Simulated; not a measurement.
`C[O][Ge][NH2]` + HCl → `C[O][Ge][Cl]` + NH₃  (ligand exchange at a Ge–N bond)

Gas-phase electronic energies from the program, PBE0-D4/def2-TZVP geometries. CBS: MP2 limit from def2 TZ/QZ plus the TZ coupled-cluster correction, frozen cores. This one scheme is used for every species. Functionals use def2-TZVPP. For Ge outer-core shells are correlated without core-valence functions, which leaves a few kJ/mol of doubt a bond. Scalar relativity is left out up to krypton. One conformer a species, not always the lowest.

`C[O][Ge][NH2]`:

Z-matrix (Å, degrees):
```
C
O 1 1.404
H 1 1.099 2 112.9
H 1 1.095 2 110.0 3 120.5
H 1 1.095 2 110.0 3 -120.5
Ge 2 1.798 1 120.9 3 -0.2
N 6 1.812 2 93.4 1 -180.0
H 7 1.006 6 123.7 2 -180.0
H 7 1.009 6 122.6 2 -0.0
```

HCl:

Cartesian coordinates in Å:
```
Cl 0.494 -0.241 0.326
H -0.494 0.241 -0.326
```

`C[O][Ge][Cl]`:

Z-matrix (Å, degrees):
```
C
O 1 1.410
H 1 1.093 2 109.0
H 1 1.093 2 112.0 3 -120.9
H 1 1.093 2 109.0 3 118.3
Ge 2 1.762 1 132.6 3 120.9
Cl 6 2.215 2 101.4 1 0.0
```

NH₃:

Cartesian coordinates in Å:
```
N 0.179 -0.216 0.022
H 0.375 0.506 0.704
H 0.226 0.217 -0.892
H -0.780 -0.507 0.165
```

| level | ΔE (kJ/mol) | difference from CCSD(T)/CBS |
| --- | --- | --- |
| revPBE-D4 | -75.8 | -7.9 |
| B97M-V | -76.7 | -8.8 |
| CAM-B3LYP-D4 | -69.7 | -1.8 |
| BLYP | -77.6 | -9.7 |
| r2SCAN | -71.6 | -3.7 |
| r2SCANh | -71.4 | -3.5 |
| r2SCAN0 | -71.2 | -3.3 |
| SCS-MP2/def2-TZVPP | -63.5 | 4.4 |
| CCSD/def2-TZVPP | -62.3 | 5.6 |
| CCSD(T)/def2-TZVPP | -63.0 | 4.9 |
| CCSD(T)/CBS | -67.9 | 0 |

Problem. What do rigid-rotor, harmonic-oscillator terms from PBE0-D4/def2-TZVP frequencies (298.15 K, 1 bar) make of the CCSD(T)/CBS value? (An estimate is asked.)

Solution. The program gave: ΔZPE = +8.9 kJ/mol, ΔH = -58.9 kJ/mol, ΔS = 10 J/(mol·K), ΔG = -61.8 kJ/mol.

Largest T1 diagnostic among the species: 0.015.

At CCSD(T), def2-SVP lies +8.0 kJ/mol from the extrapolated value and def2-TZVPP +4.9 kJ/mol. Leaving LDA and LC-ωPBE aside and taking each functional with its dispersion term where it has one, the values, not all of them listed here, spread over 10.3 kJ/mol, from BLYP-D4 to PBE-QIDH. LDA lies +9.4 kJ/mol from PBE without D4.

CCSD(T)/CBS has its own doubt, a few kJ/mol and more with outer-core shells, so smaller differences from it don't rank the levels.

Wall-clock times of runs on species here (2 to 9 atoms): revPBE-D4/def2-TZVPP single point (4 runs), 0.2 to 1.8 s each; PBE0-D4/def2-TZVPP single point (4 runs), 0.2 to 2.7 s each; PBE-D4/def2-TZVPP single point (4 runs), 0.25 to 2.2 s each; CCSD(T)/def2-SVP single point (4 runs), 0.1 to 4.6 s each; PBE0-D4/def2-TZVP relaxation (4 runs), 0.65 to 35 s each; PBE0-D4/def2-TZVP vibrational analysis (4 runs), 1.5 to 89 s each. They ran on 2 to 4 threads of AMD EPYC 7R13 or Arm Neoverse V1 (where recorded). Some hosts were shared with other jobs. The program was a development build.
